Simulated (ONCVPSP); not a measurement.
Building the ONCV potential for Hf (Z = 72) (PBE, scalar-relativistic).

ONCVPSP 4.0.1 was run on this input:

```
# ATOM AND REFERENCE CONFIGURATION
# atsym  z   nc   nv     iexc    psfile
  Hf 72.00   11    3        4      upf
#
#   n    l    f
    1    0    2.00
    2    0    2.00
    2    1    6.00
    3    0    2.00
    3    1    6.00
    3    2   10.00
    4    0    2.00
    4    1    6.00
    4    2   10.00
    4    3   14.00
    5    0    2.00
    5    1    6.00
    5    2    2.00
    6    0    1.50
#
# PSEUDOPOTENTIAL AND OPTIMIZATION
# lmax
    2
#
#   l,   rc,      ep,       ncon, nbas, qcut
    0    2.90    0.00    5   10    2.10
    1    2.00    0.00    4    7    5.80
    2    0.60    0.00    4    7   14.30
#
# LOCAL POTENTIAL
# lloc, lpopt,  rc(5),   dvloc0
    4    5    0.55    0.00
#
# VANDERBILT-KLEINMAN-BYLANDER PROJECTORs
# l, nproj, debl
    0    2    2.10
    1    2    3.90
    2    3    1.60
#
# MODEL CORE CHARGE
# icmod, fcfact, rcfact
    0    0.00    0.00
#
# LOG DERIVATIVE ANALYSIS
# epsh1, epsh2, depsh
   -3.00    5.00    0.02
#
# OUTPUT GRID
# rlmax, drl
    6.00    0.01
#
# TEST CONFIGURATIONS
# ncnf
    4
# nvcnf
#   n    l    f
    3
    5    1    6.00
    5    2    2.00
    6    0    2.00
#
    3
    5    1    6.00
    5    2    2.00
    6    0    1.00
#
    3
    5    1    6.00
    5    2    2.00
    6    0    0.00
#
    4
    5    1    6.00
    5    2    2.00
    6    0    0.00
    6    1    2.00
#
```

Command:

```bash
oncvpsp.x < Hf.dat > Hf.out
```

Output (shortened: citation, most of the input echo, consistency checks and plot data are left out):

```
[... start of the log left out ...]
         0.00001     0.00027      646.07

Calculating optimized projector #   3

 for l=   2

    Fraction of norm inside rc  0.012536
    Optimizing pswf for qcut=  14.31 a_B^-1,  ecut= 102.35 Ha
    Residual kinetic energy error=  4.28D-03 Ha

    Energy error per electron        Cutoff
         Ha          eV             Ha
         0.01000     0.27211       91.92
         0.00100     0.02721      122.97
         0.00010     0.00272      581.62
         0.00001     0.00027      674.53

Construct Vanderbilt / Kleinmman-Bylander projectors

B matrix Hermiticity error, ll=   0
   1   2   -1.0493E-04

  Orthonormal projector coefficients  2.3600E+01  1.5731E+00

B matrix Hermiticity error, ll=   1
   1   2    4.0145E-04

  Orthonormal projector coefficients  2.4659E+01  1.2444E+00

B matrix Hermiticity error, ll=   2
   1   2    9.5972E-05
   1   3   -1.7573E-04
   2   3    8.0602E-05

  Orthonormal projector coefficients -4.3079E+02  7.5561E+01  1.6105E+01
oncvpsp: lschvkbb ERROR   3   2 100
```

The run stopped because the bound-state solver with the separable projectors failed.

The run took about 2.4 s on one core of a shared server CPU.
